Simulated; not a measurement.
Values are calculated unless marked as measured or tabulated.
Species: the aluminium ion Al3+. Configuration: [He] 2s2 2p5.75 3s0.25 (fractional occupations, a model configuration).

Code: a radial shooting solver on a logarithmic mesh with Libxc functionals. Model: non-relativistic Kohn-Sham, r2SCAN, spin-polarised, spherical densities, point nucleus; open shells are filled with parallel spins first; meta-GGA in the generalised Kohn-Sham scheme.

Energy parts (eV):
part                      energy
total                  -6522.602
kinetic                 6513.675
electron-nucleus      -15190.744
Hartree                 2633.041
exchange-correlation    -478.574

Orbitals (lengths in bohr, moments of r in powers of bohr):
| orbital | occ. | eigenvalue (eV) | <r> | <r^4> |
|---|---|---|---|---|
| 1s up | 1 | -1560.226 | 0.1205 | 0.0009931 |
| 1s down | 1 | -1559.736 | 0.1205 | 0.0009916 |
| 2s up | 1 | -150.4806 | 0.6176 | 0.3819 |
| 2s down | 1 | -149.6107 | 0.6190 | 0.3853 |
| 2p up | 3 | -110.8934 | 0.5886 | 0.4202 |
| 2p down | 2.75 | -109.8651 | 0.5899 | 0.4213 |
| 3s up | 0.25 | -33.8992 | 2.063 | 35.87 |
| 3p up | 0 | -26.3079 | 2.274 | 54.94 |
| 3d up | 0 | -16.4626 | 2.654 | 113.3 |

The highest occupied level is 3s up at -33.899 eV. Virial ratio -V/T = 2.00137. The density falls to 0.001 e/bohr^3 at r = 2.62 bohr.

Timing: the run behind this took 0.15 s (wall time) on one thread (processor not recorded).
